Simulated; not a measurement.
Reactions of C$_{3}$H$_{8}$O$_{2}$ (`COCOC`).

Gas-phase electronic energies from the program, PBE0-D4/def2-TZVP geometries. CBS: MP2 limit from def2 TZ/QZ plus the TZ coupled-cluster correction, frozen cores. This one scheme is used for every species. For Ga, Se outer-core shells are correlated without core-valence functions, which leaves a few kJ/mol of doubt a bond. Scalar relativity is left out up to krypton. Each species was taken in one conformer, which may not be the lowest.

| reaction | MP2/CBS(def2) (eV) | CCSD(T)/CBS(def2) (eV) |
| --- | --- | --- |
| `COCOC` + H₂Se → `COC[SeH]` + CH₃OH | -0.05 | 0.01 |
| `COCOC` + `NC(=O)[SiH2]Cl` → `CNC(=O)[SiH2]Cl` + `COCO` | -0.28 | -0.25 |
| `COCOC` + `CS[SiH2]O` → `CO[SiH2]SC` + `COCO` | 0.13 | 0.12 |
| `COCOC` + H₂S → `COCS` + CH₃OH | -0.01 | 0.04 |
| `COCOC` + `BN[SiH2]C` → `BN(C)[SiH2]C` + `COCO` | -0.13 | -0.10 |
| `COCOC` + `[AlH2][SiH3]` → `CO[CH2][AlH][SiH3]` + CH₃OH | -0.18 | -0.13 |
| `COCOC` + `[OH][Ga]([SH])[O][SiH3]` → `C[O][Ga]([SH])[O][SiH3]` + `COCO` | 0.22 | 0.20 |

Largest T1 diagnostic: 0.015, for `NC(=O)[SiH2]Cl`.

Wall times of runs on species here: PBE0-D4/def2-TZVP vibrational analysis (10 runs), 2.9 s to 3.8 min each. They ran on 2 to 4 threads of various AMD EPYC and Arm Neoverse processors (where recorded), plus one NVIDIA H100 GPU for one of the runs. Some shared hosts and GPUs; development build.
